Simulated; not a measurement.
Isolated molecules relaxed with PBE0-D4/def2-TZVP; ΔE leaves out vibrations. CCSD(T)/CBS is the MP2 limit (def2-TZVPP, def2-QZVPP) plus CCSD(T) − MP2 in def2-TZVPP, frozen cores. Functionals use def2-TZVPP. For Ge outer-core shells are correlated without core-valence functions, which leaves a few kJ/mol of doubt a bond. Scalar relativity is left out up to krypton. Each species was taken in one conformer, which may not be the lowest.

Consider the ligand exchange at a Ge–C bond: `NC[CH2][GeH3]` + `C=CN[SiH2]Cl` → `C=C[N]([GeH3])[SiH2]Cl` + `CCN`.

`NC[CH2][GeH3]`:

```xyz
13

N     0.346    1.095   -1.893
C    -0.355    0.385   -0.832
C     0.619   -0.068    0.239
Ge   -0.224   -1.121    1.658
H    -0.298    1.377   -2.622
H     0.768    1.940   -1.529
H    -0.836   -0.490   -1.282
H    -1.160    0.976   -0.365
H     1.415   -0.664   -0.216
H     1.098    0.799    0.708
H     0.826   -1.571    2.689
H    -1.299   -0.289    2.383
H    -0.900   -2.370    1.062
```

`C=CN[SiH2]Cl`:

```xyz
11

C    -0.989    1.343    1.390
C    -0.709    0.575    0.341
N     0.545    0.101   -0.015
Si    0.854   -1.092   -1.203
Cl    0.554   -3.024   -0.547
H    -2.002    1.677    1.564
H    -0.226    1.657    2.094
H    -1.500    0.276   -0.341
H     1.284    0.358    0.624
H     2.278   -0.986   -1.584
H    -0.088   -0.884   -2.322
```

`C=C[N]([GeH3])[SiH2]Cl`:

```xyz
14

C    -1.912    1.116   -0.038
C    -0.613    1.097    0.254
N     0.299    0.081   -0.028
Ge   -0.312   -1.453   -0.896
Si    1.888    0.160    0.616
Cl    2.042   -0.722    2.474
H    -2.506    1.981    0.220
H    -2.422    0.296   -0.531
H    -0.177    1.958    0.757
H    -1.414   -2.111   -0.055
H    -0.854   -1.046   -2.273
H     0.918   -2.359   -1.014
H     2.808   -0.580   -0.271
H     2.256    1.582    0.787
```

`CCN`:

Cartesian coordinates in Å:
```
C 0.186 1.048 -0.134
C 0.230 -0.446 -0.415
N -0.473 -1.290 0.538
H 0.736 1.614 -0.892
H 0.629 1.276 0.840
H -0.845 1.414 -0.125
H 1.271 -0.783 -0.454
H -0.186 -0.646 -1.408
H -1.452 -1.030 0.582
H -0.097 -1.157 1.469
```

```json
{"level": "r2SCAN-D4", "ΔE (kcal/mol)": "-6.0", "difference from CCSD(T)/CBS": "0.9"}
{"level": "r2SCAN", "ΔE (kcal/mol)": "-5.7", "difference from CCSD(T)/CBS": "1.2"}
{"level": "PBE0", "ΔE (kcal/mol)": "-4.4", "difference from CCSD(T)/CBS": "2.5"}
{"level": "HF/def2-TZVPP", "ΔE (kcal/mol)": "-5.6", "difference from CCSD(T)/CBS": "1.3"}
{"level": "CCSD/def2-TZVPP", "ΔE (kcal/mol)": "-6.7", "difference from CCSD(T)/CBS": "0.2"}
{"level": "CCSD(T)/def2-TZVPP", "ΔE (kcal/mol)": "-7.3", "difference from CCSD(T)/CBS": "-0.4"}
{"level": "HF/def2-QZVPP", "ΔE (kcal/mol)": "-5.8", "difference from CCSD(T)/CBS": "1.1"}
{"level": "MP2/def2-QZVPP", "ΔE (kcal/mol)": "-7.7", "difference from CCSD(T)/CBS": "-0.8"}
{"level": "HF/CBS(def2)", "ΔE (kcal/mol)": "-5.8", "difference from CCSD(T)/CBS": "1.1"}
{"level": "CCSD/CBS(def2)", "ΔE (kcal/mol)": "-6.3", "difference from CCSD(T)/CBS": "0.6"}
{"level": "CCSD(T)/CBS", "ΔE (kcal/mol)": "-6.9", "difference from CCSD(T)/CBS": "0"}
```

Largest T1 diagnostic among the species: 0.012.

The D4 term adds −2.4 kcal/mol with B3LYP and −1.3 kcal/mol with PBE0; it sums over pairs of atoms, weighted by their polarisabilities, and B3LYP, whose exchange is more repulsive, gets the larger term. In def2-TZVPP, CCSD(T) changes the Hartree–Fock value by −1.6 kcal/mol (the triples alone add −0.5 kcal/mol) and MP2 changes it by −2.3 kcal/mol.

B3LYP here is the variant with VWN-RPA as its local correlation; programs differ in this.

CCSD(T)/CBS has its own doubt, a few kJ/mol and more with outer-core shells, so smaller differences from it don't rank the levels.

Wall-clock times of runs on species here (10 to 14 atoms): PBE0-D4/def2-TZVPP single point (4 runs), 1.2 to 9 s each on 2 to 4 threads, plus one NVIDIA H100 GPU for one of the runs; r2SCAN-D4/def2-TZVPP single point (4 runs), 2 to 9 s each on 2 to 4 threads, plus one NVIDIA H100 GPU for one of the runs; MP2/def2-QZVPP single point (4 runs), 8 to 25 s each on 2 to 4 threads, plus one NVIDIA H100 GPU for one of the runs; PBE0-D4/def2-TZVP relaxation (4 runs), 7.5 to 45 s each on 2 to 4 threads, plus one NVIDIA H100 GPU for one of the runs; CCSD(T)/def2-TZVPP single point (4 runs), 17 s to 3.4 min each on 2 to 4 threads, plus one NVIDIA H100 GPU for one of the runs; PBE0-D4/def2-TZVP vibrational analysis (2 runs), 47 to 85 s each on 2 to 4 threads. They ran on AMD EPYC 7R13 or Arm Neoverse V2 (where recorded). Some hosts and some GPUs were shared, so the times are rough. The program was a development build.
